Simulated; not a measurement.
Values are calculated unless marked as measured or tabulated.
Initial-state core-level shifts of the curium ion Cm+ when its valence configuration changes from [Rn] 5f7 7s2. Code: a radial shooting solver on a logarithmic mesh with Libxc functionals. Model: scalar-relativistic Kohn-Sham, r2SCAN, spin-polarised, spherical densities, finite nucleus; open shells are filled with parallel spins first (spin-orbit coupling, left out, can overturn this in heavy ions); meta-GGA in the generalised Kohn-Sham scheme; Fermi nuclear charge, rms radius 5.8153 fm. Shifts are changes of the shell-averaged eigenvalues in eV (positive: less bound); the change of the density at the nucleus, which sets a Mossbauer isomer shift, is in e/bohr^3, on a base of 9.647e+06.

| valence | 3d | 4f | 5d | 6p | density at nucleus |
|---|---|---|---|---|---|
| 5f8 7s1 | +6.667 | +6.673 | +6.271 | +4.085 | -406.4 |
| 5f6 6d1 7s2 | -6.189 | -6.157 | -5.473 | -2.691 | +199.3 |
| 5f5 7s2 7p2 | -19.343 | -19.202 | -17.655 | -11.212 | +558.4 |
| 5f6.5 7s2 7p0.5 | -4.643 | -4.624 | -4.322 | -2.860 | +124.2 |
| 5f7 6d0.5 7s1.5 | +0.803 | +0.799 | +0.834 | +0.807 | -143.3 |
| 5f9 | +11.667 | +11.701 | +11.084 | +7.338 | -714.0 |
| 5f7 7p2 | -2.701 | -2.702 | -2.695 | -2.593 | -526.7 |
| 5f7 7s1 7p1 | -1.256 | -1.256 | -1.241 | -1.170 | -257.7 |
| 5f7 6d1 7s1 | +1.672 | +1.665 | +1.734 | +1.700 | -267.3 |

Cost: 10 timed runs behind this took 0.38 to 0.46 s of wall time each (median 0.43 s), on one thread (processor not recorded).
